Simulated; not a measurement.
`[SiH3][SiH2]CS` + `F[SiH](Cl)[NH][GeH3]` → `F[SiH](Cl)[SiH2][SiH3]` + `SC[NH][GeH3]`  (redistribution)

Calculated with an electronic-structure code (gas phase, PBE0-D4/def2-TZVP geometries, no zero-point term in ΔE). CCSD(T)/CBS is the MP2 limit (def2-TZVPP, def2-QZVPP) plus CCSD(T) − MP2 in def2-TZVPP, frozen cores. Functionals use def2-TZVPP. B3LYP here is the variant with VWN-RPA as its local correlation; programs differ in this. For Ge outer-core shells are correlated without core-valence functions, which leaves a few kJ/mol of doubt a bond. Scalar relativity is left out up to krypton. One conformer a species, not always the lowest.

`[SiH3][SiH2]CS`:

```xyz
12

Si    0.611    1.962   -0.662
Si   -0.069   -0.282   -0.640
C    -0.533   -0.844    1.096
S    -1.003   -2.594    1.144
H     0.978    2.389   -2.039
H    -0.487    2.839   -0.170
H     1.792    2.153    0.225
H    -1.234   -0.473   -1.544
H     1.048   -1.141   -1.127
H     0.260   -0.638    1.818
H    -1.420   -0.297    1.425
H     0.057   -3.074    0.474
```

`F[SiH](Cl)[NH][GeH3]`:

```xyz
10

F     1.385    2.074    0.582
Si    1.253    0.781   -0.341
Cl    3.161    0.096   -0.596
N     0.305   -0.436    0.340
Ge   -1.528   -0.635    0.198
H     0.679    1.236   -1.618
H     0.758   -1.070    0.982
H    -1.982    0.388   -0.850
H    -2.194   -0.361    1.556
H    -1.836   -2.071   -0.254
```

`F[SiH](Cl)[SiH2][SiH3]`:

Cartesian coordinates in Å:
```
F -1.030 -2.297 -0.528
Si 0.449 -1.710 -0.678
Cl 1.762 -3.167 -0.088
Si 0.666 0.186 0.671
Si -1.009 1.734 0.149
H 0.678 -1.470 -2.122
H 2.014 0.763 0.409
H 0.584 -0.233 2.096
H -2.341 1.147 0.447
H -0.938 2.068 -1.298
H -0.833 2.980 0.942
```

`SC[NH][GeH3]`:

Z-matrix (Å, degrees):
```
C
N 1 1.427
S 1 1.843 2 117.8
H 1 1.093 2 110.7 3 -117.8
H 1 1.091 2 109.8 3 124.0
Ge 2 1.844 1 119.9 3 -76.7
H 2 1.011 1 111.8 3 60.1
H 3 1.343 1 96.9 2 69.4
H 6 1.536 2 106.0 1 -55.7
H 6 1.546 2 113.7 1 64.0
H 6 1.533 2 106.5 1 -175.1
```

| level | ΔE (kcal/mol) | difference from CCSD(T)/CBS |
| --- | --- | --- |
| PBE-D4 | 28.3 | -6.8 |
| r2SCAN-D4 | 32.9 | -2.2 |
| PBE0-D4 | 31.1 | -4.0 |
| B3LYP-D4 | 32.6 | -2.5 |
| ωB97X-V | 33.6 | -1.5 |
| ωB97M-V | 35.8 | 0.7 |
| B2PLYP | 34.7 | -0.4 |
| PBE | 28.4 | -6.7 |
| r2SCAN | 32.9 | -2.2 |
| PBE0 | 31.2 | -3.9 |
| B3LYP | 32.8 | -2.3 |
| HF/def2-TZVPP | 37.9 | 2.8 |
| MP2/def2-TZVPP | 37.4 | 2.3 |
| SCS-MP2/def2-TZVPP | 36.9 | 1.8 |
| CCSD/def2-TZVPP | 35.8 | 0.7 |
| CCSD(T)/def2-TZVPP | 35.1 | 0.0 |
| HF/def2-QZVPP | 38.3 | 3.2 |
| MP2/def2-QZVPP | 37.5 | 2.4 |
| SCS-MP2/def2-QZVPP | 37.1 | 2.0 |
| HF/CBS(def2) | 38.3 | 3.2 |
| MP2/CBS(def2) | 37.4 | 2.3 |
| CCSD/CBS(def2) | 35.8 | 0.7 |
| CCSD(T)/CBS | 35.1 | 0 |

Largest T1 diagnostic among the species: 0.012.

From PBE to PBE0 (25 % exact exchange), in def2-TZVPP and without D4, ΔE moves by +2.8 kcal/mol.

CCSD(T)/CBS has its own doubt, a few kJ/mol and more with outer-core shells, so smaller differences from it don't rank the levels.

Wall times of runs on species here (10 to 12 atoms): PBE-D4/def2-TZVPP single point (4 runs), 1.5 to 3.4 s each; r2SCAN-D4/def2-TZVPP single point (4 runs), 2.5 to 7 s each; B3LYP-D4/def2-TZVPP single point (4 runs), 3.3 to 9.5 s each; wB97M-V/def2-TZVPP single point (4 runs), 6.5 to 19 s each; MP2/def2-QZVPP single point (4 runs), 14 to 44 s each; CCSD(T)/def2-TZVPP single point (4 runs), 53 s to 6.2 min each. They ran on 4 threads of various Arm Neoverse and Intel Xeon processors. The hosts were shared, and the program was a development build.
